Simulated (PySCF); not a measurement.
Constitutional and geometric isomers with formula CH8Si3. All species are isolated molecules in the gas phase. One relaxed conformer stands for each flexible species; it need not be the lowest. Strings in code marks are SMILES.

Excitations are Tamm–Dancoff values on a coarser integration grid. The basis has no diffuse functions, so Rydberg states are missing or too high.

A: `[SiH3][Si@@H]1C[SiH2]1`
B: `C=[SiH][SiH2][SiH3]` (C–Si–Si–Si torsion 111°)
C: `[SiH2]1[SiH2][SiH]1C`
D: `C[SiH2][SiH]=[SiH2]` (C–Si–Si–Si torsion 105°)

Task: Rank these by LUMO (lowest first), as PBE0-D3(BJ)/def2-TZVP (PySCF) gives it.

Result: D (-1.88 eV), B (-1.62 eV), C (-1.01 eV), A (-0.49 eV)
